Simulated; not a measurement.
Total energies of Au(NCMe)F (C₂H₃AuFN) from the program at PBE0-D4/def2-TZVPD, gas phase (1 Eh = 27.2114 eV = 2625.5 kJ/mol). The reference geometry is relaxed at PBE0-D4/def2-SVP.

| state | geometry | energy (Eh) |
| --- | --- | --- |
| charge 0 singlet | reference | -368.20768 |
| charge -1 doublet | reference | -368.19634 |
| charge -1 doublet | relaxed at PBE0-D4/def2-SVPD | -368.22388 |
| free Au atom (doublet) | – | -135.70230 |
| free N atom (quartet) | – | -54.54388 |
| free C atom (triplet) | – | -37.80543 |
| free H atom (doublet) | – | -0.50104 |
| free F atom (doublet) | – | -99.67703 |

In the def2 sets Au takes a core potential; there is no spin–orbit coupling.

Q: Work out the vertical electron affinity, to the doublet.

A: E(charge 0 singlet) − E(charge -1 doublet) = -368.20768 − (-368.19634) = -0.01134 Eh = -0.31 eV; negative, so the extra electron isn't bound.

Q: How much does the charge -1 doublet relax, and what is the adiabatic electron affinity?

A: Relaxation: -368.19634 − (-368.22388) = 0.02754 Eh = 0.75 eV. Adiabatic electron affinity: 0.01620 Eh = 0.44 eV, without zero-point energy. 

Q: What is the binding energy per atom against free atoms?

A: Atoms: 1 × (-135.70230) + 1 × (-54.54388) + 2 × (-37.80543) + 3 × (-0.50104) + 1 × (-99.67703) = -367.03719 Eh. Binding: -367.03719 − (-368.20768) = 1.17049 Eh = 31.85 eV, or 3.98 eV for each of 8 atoms (no zero-point energy, no counterpoise term).

At PBE0-D4/def2-TZVPD the highest occupied level of the charge -1 doublet lies above zero (up to 1.45 eV). By energy differences it is unbound by 0.31 eV (vertical, to the charge 0 singlet, at PBE0-D4/def2-TZVPD) and held by the finite basis.

Timing: 3 timed runs behind this (PBE0-D4/def2-TZVPD single point; inputs of 8 atoms) needed 2.7 to 22 s of wall time each, on 4 threads of Arm Neoverse V2. Launch command: `dft run in.yaml --threads 4 --pin off --events-out ev --progress --plain --max-ram 3916MiB`. The hosts were shared, and the program was a development build.
